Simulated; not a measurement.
The meitnerium ion Mt4+, 105 electrons, occupied as [Rn] 5f14 6d5. Calculated with a radial shooting solver on a logarithmic mesh with Libxc functionals: Dirac Kohn-Sham, LDA (Slater exchange, Perdew-Wang correlation), spin-unpolarised, spherical densities, finite nucleus; open shells fill j = l - 1/2 first; Fermi nuclear charge, rms radius 6.02 fm (estimated from 0.836 A^(1/3) + 0.57 fm).

X-ray form factor f0, the Fourier transform of the density (f0(0) = 105):

sin(theta)/lambda (1/angstrom)  f0 (electrons)
0.05                                   104.124
0.1                                    101.637
0.15                                    97.908
0.2                                     93.404
0.25                                    88.562
0.3                                     83.709
0.4                                     74.691
0.5                                     66.975
0.6                                     60.510
0.8                                     50.506
1                                       43.272
1.25                                    36.696
1.5                                     31.681
2                                       23.864

Run time: the calculation behind this took 0.27 s of wall time on one thread (processor not recorded).
